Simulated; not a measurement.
`[Br][Zn][Br]` + NH₃ → `[NH2][Zn][Br]` + HBr at 500 K and 1 bar (ligand exchange at a Zn–Br bond).

Computed with an electronic-structure code on PBE0-D4/def2-TZVP structures; ΔE is electronic, products minus reactants. CBS: MP2 limit from def2 TZ/QZ plus the TZ coupled-cluster correction, frozen cores. This one scheme is used for every species. For Br outer-core shells are correlated without core-valence functions, which leaves a few kJ/mol of doubt a bond. Scalar relativity is left out up to krypton. Each species was taken in one conformer, which may not be the lowest.

```json
{"species": "`[Br][Zn][Br]`", "CCSD(T)/CBS energy (Eh)": "-6925.13790", "H − E (kJ/mol)": "31.8", "S (J/(mol·K))": "331.3"}
{"species": "NH₃", "CCSD(T)/CBS energy (Eh)": "-56.50880", "H − E (kJ/mol)": "108.2", "S (J/(mol·K))": "211.8"}
{"species": "`[NH2][Zn][Br]`", "CCSD(T)/CBS energy (Eh)": "-4407.67573", "H − E (kJ/mol)": "98.0", "S (J/(mol·K))": "346.2"}
{"species": "HBr", "CCSD(T)/CBS energy (Eh)": "-2573.91920", "H − E (kJ/mol)": "30.5", "S (J/(mol·K))": "213.7"}
```

H − E and S are ideal-gas, rigid-rotor, harmonic terms from PBE0-D4/def2-TZVP, for one conformer and one mirror image of each species. 1 Eh = 2625.50 kJ/mol, R = 8.31446 J/(mol·K).

Problem. By hand: ΔE, ΔH, ΔS and ΔG.

Solution. ΔE = (-4407.67573) + (-2573.91920) − (-6925.13790) − (-56.50880) = 0.05177 Eh = 135.9 kJ/mol. Δ(H − E) = 98.0 + 30.5 − 31.8 − 108.2 = -11.5, so ΔH = 124.4 kJ/mol. ΔS = 346.2 + 213.7 − 331.3 − 211.8 = 16.8 J/(mol·K). ΔG = 124.4 − 500 × (16.8)/1000 = 116.0 kJ/mol.

Problem. By hand: the equilibrium constant, and the temperature at which ΔG would vanish if ΔH and ΔS stayed fixed.

Solution. log₁₀ K = −ΔG/(RT ln 10) = -12.1. ΔG = 0 at ΔH/ΔS = 7405 K, far beyond where these terms or the molecules hold.

ΔH outweighs TΔS. A doubt of 5 kJ/mol in ΔE shifts log₁₀ K by 0.5 here. Other conformers and mirror images would add mixing entropy, several J/(mol·K) or more a flexible species. These are equilibria of isolated gas molecules and say nothing of rates. Largest T1 diagnostic: 0.012 (customary marks: 0.02 for closed shells, 0.045 for open ones).

Wall times of runs on species here (2 to 5 atoms): PBE0-D4/def2-TZVP relaxation (4 runs), 2.4 to 26 s each; PBE0-D4/def2-TZVP vibrational analysis (4 runs), 3.5 to 88 s each. They ran on 2 threads of AMD EPYC 7R13 (where recorded). Some hosts were shared, so the times are rough. The program was a development build.
